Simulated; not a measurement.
Total energies of `C[CH2][Ga]([Cl])[Br]`.

```xyz
10

C    -0.395    0.813    1.048
C    -0.083    0.566   -0.421
Ga    0.481   -1.263   -0.833
Cl    0.649   -2.768    0.684
Br    1.015   -1.979   -2.937
H    -1.204    0.171    1.404
H    -0.701    1.850    1.211
H     0.470    0.621    1.685
H     0.716    1.220   -0.782
H    -0.948    0.770   -1.060
```

The species carries charge 0 and has multiplicity 1. Correlated methods include outer-core shells of Br, Ga, which these sets cover unevenly. Scalar relativity is left out up to krypton. The geometry is a stationary point of PBE0-D4/def2-TZVP. It is one conformer, not always the lowest. Basis def2-TZVPP.

RPA on PBE orbitals: Hartree–Fock energy of these orbitals -5033.91251 Eh, correlation -1.63602 Eh (frozen core).

```csv
functional,energy without D4 (Eh),D4 term (kJ/mol)
LDA (SPW92),-5029.77247,–
PBE,-5037.61844,-25.4
revPBE,-5038.12584,-65.3
BLYP,-5038.63982,-53.5
r2SCAN,-5038.49757,-6.2
B97M-V,-5037.65255,–
PBE0,-5037.80192,-21.9
B3LYP,-5038.69746,-41.2
r2SCANh,-5038.48283,-6.8
r2SCAN0,-5038.46256,-7.6
BHLYP,-5038.51700,-36.1
ωB97X-V,-5038.09907,–
ωB97M-V,-5038.28469,–
PBE-QIDH,-5037.06596,–
```

Q: Give the same for HSE06 (plane-wave form), CAM-B3LYP, LC-ωPBE, B2PLYP. (Best estimate.)

A: Computed: 
```json
{"functional": "HSE06 (plane-wave form)", "energy without D4 (Eh)": "-5037.79331", "D4 term (kJ/mol)": "-20.8"}
{"functional": "CAM-B3LYP", "energy without D4 (Eh)": "-5038.81019", "D4 term (kJ/mol)": "-22.9"}
{"functional": "LC-ωPBE", "energy without D4 (Eh)": "-5037.82107", "D4 term (kJ/mol)": "–"}
{"functional": "B2PLYP", "energy without D4 (Eh)": "-5037.64763", "D4 term (kJ/mol)": "–"}
```

B3LYP takes the VWN-RPA correlation (the form of Gaussian; ORCA's B3LYP/G). HSE06 is the plane-wave form, built on full-range PBE exchange. The double hybrids freeze the cores in their second-order part.

LC-ωPBE has ω = 0.4 bohr⁻¹.

Wall-clock times of runs on this molecule (10 atoms): LC-wPBE/def2-TZVPP single point, 4.8 s; PBE0-D4/def2-TZVPP single point, 7 s; wB97X-V/def2-TZVPP single point, 15 s; wB97M-V/def2-TZVPP single point, 23 s; PBE0-D4/def2-TZVP relaxation, 89 s; PBE0-D4/def2-TZVP vibrational analysis, 5 min. They ran on 4 threads of Arm Neoverse V1. The hosts were shared, and the program was a development build.
